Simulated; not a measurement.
def2 core potentials replace the inner electrons of Sn.

B3LYP has the VWN-RPA correlation part, as in Gaussian. 

Z-matrix (Å, degrees):
```
Sn
O 1 2.0005
Sn 2 1.9921 1 118.71
O 3 1.9943 2 104.93 1 -54.91
O 3 1.9944 2 104.86 1 55.05
Sn 5 1.9952 3 118.18 2 -54.94
O 6 1.9900 5 104.71 3 54.80
O 6 1.9948 7 104.92 1 54.95
Sn 8 1.9951 6 118.13 7 -54.61
O 9 1.9889 8 104.90 6 54.61
H 3 1.7006 2 114.06 1 -179.96
H 6 1.7007 7 114.32 1 -179.81
H 9 1.7007 10 114.44 1 179.85
C 1 2.1463 2 117.21 3 178.67
H 14 1.0997 1 106.02 2 72.49
H 14 1.1013 15 108.01 1 113.53
C 14 1.5321 15 112.86 16 124.52
H 17 1.1023 14 109.38 15 174.02
H 17 1.1044 18 106.03 14 118.06
C 17 1.5357 18 109.15 19 117.45
H 20 1.1036 17 108.13 18 -51.58
H 20 1.1050 21 105.93 17 -116.76
C 20 1.5287 21 109.29 22 -118.18
H 23 1.1012 20 111.19 21 55.58
H 23 1.1018 24 107.18 20 -122.71
H 23 1.1029 24 107.63 25 -115.39
```
Charge 0, multiplicity 1.

**Question.** What dipole moment, HOMO, HOMO–LUMO gap, LUMO and total energy does B3LYP-D3(BJ)/def2-SVP give?

**Answer.** 
```yaml
dipole_moment: 2.06 D
HOMO: -7.64 eV
HOMO–LUMO gap: 5.70 eV
LUMO: -1.94 eV
total_energy: -1468.2133 Ha
```
